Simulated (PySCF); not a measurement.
The vertical singlet excitations below were computed for one of the candidates. Method used: PySCF, TDDFT wB97X-D/def2-SVPD, vertical, gas phase, core orbitals frozen in the response. Geometries: GFN2-xTB, one conformer each.

```csv
state,ν̃ (cm⁻¹),f,"main configurations (H = HOMO, L = LUMO)"
S1,51000,0.0057,H-1→L (91%)
S2,52440,0.074,H→L (94%)
S3,59560,0.0008,H-5→L (84%)
S4,61350,0.0034,"H→L+2 (73%), H→L+1 (13%)"
S5,62610,0.044,"H-3→L (65%), H→L+5 (17%), H-4→L (11%)"
S6,66050,0.0055,"H→L+1 (39%), H→L+2 (14%), H→L+3 (14%)"
S7,67880,0.509,"H→L+5 (67%), H-3→L (18%)"
S8,68150,0.011,"H-2→L+1 (30%), H-1→L+2 (19%), H-2→L+2 (18%)"
```

Triplets computed (Tamm–Dancoff): 4.58, 5.83, 5.98 eV.

Orbital energies (eV): HOMO-3 -11.43, HOMO-2 -11.32, HOMO-1 -10.72, HOMO -9.74, LUMO 1.03, LUMO+1 2.05, LUMO+2 2.11.

Question: Which candidate is it? All have the formula C3H6N2O2Si.
A. `C#C[Si@@](N)(O)NC=O`
B. `N[SiH2]Oc1cnco1`
C. `O(c1oncn1)[SiH2]C`
D. `C(C(O)=O)[Si@@H](C#N)N`
E. `C[SiH2]Oc1ncon1`

Answer: E. Its S1 lies at 6.32 eV; the nearest of the others has S1 at 6.62 eV. S1 is HOMO-1→LUMO (91%). Löwdin shares by element: HOMO nitrogen 35% or more, oxygen 34%, carbon 13% or more (atoms not listed hold the other 18%); LUMO carbon 32% or more, nitrogen 32%, oxygen 19% or more (atoms not listed hold the other 18%). At the same level the other candidates give, for their lowest levels:
- `N[SiH2]Oc1cnco1`: 5.97 eV (f 0.221); 6.19 eV (f 0.003); 6.66 eV (f 0.021); 6.68 eV (f 0.004); 6.79 eV (f 0.007); T1 4.12 eV; HOMO -8.28, LUMO 1.71 eV
- `C[SiH2]Oc1ncno1`: 6.62 eV (f 0.005); 6.85 eV (f 0.240); 7.45 eV (f 0.000); 7.73 eV (f 0.001); 7.88 eV (f 0.007); T1 4.75 eV; HOMO -9.73, LUMO 1.44 eV
- `C#C[Si@@](N)(O)NC=O`: 5.72 eV (f 0.001); 6.21 eV (f 0.000); 6.47 eV (f 0.004); 6.49 eV (f 0.002); 7.27 eV (f 0.078); T1 5.19 eV; HOMO -9.88, LUMO 1.40 eV
- `N#C[Si@@H](N)CC(=O)O`: 5.87 eV (f 0.002); 6.54 eV (f 0.016); 7.08 eV (f 0.020); 7.15 eV (f 0.006); 7.48 eV (f 0.006); T1 5.42 eV; HOMO -10.15, LUMO 0.94 eV

Conformer computed: `[CH3:1][SiH2:2][O:3][c:4]1[n:5][cH:6][o:7][n:8]1`: C1–Si2–O3–C4 178°, Si2–O3–C4–N5 1°.

Run times: 5 timed runs behind this (TDDFT wB97X-D/def2-SVPD; inputs of 14 atoms) took 80 s to 2.2 min of wall time each (median 94 s), on one thread of Arm Neoverse N1 or Intel Xeon at 2.5 GHz. The hosts were shared with other jobs.
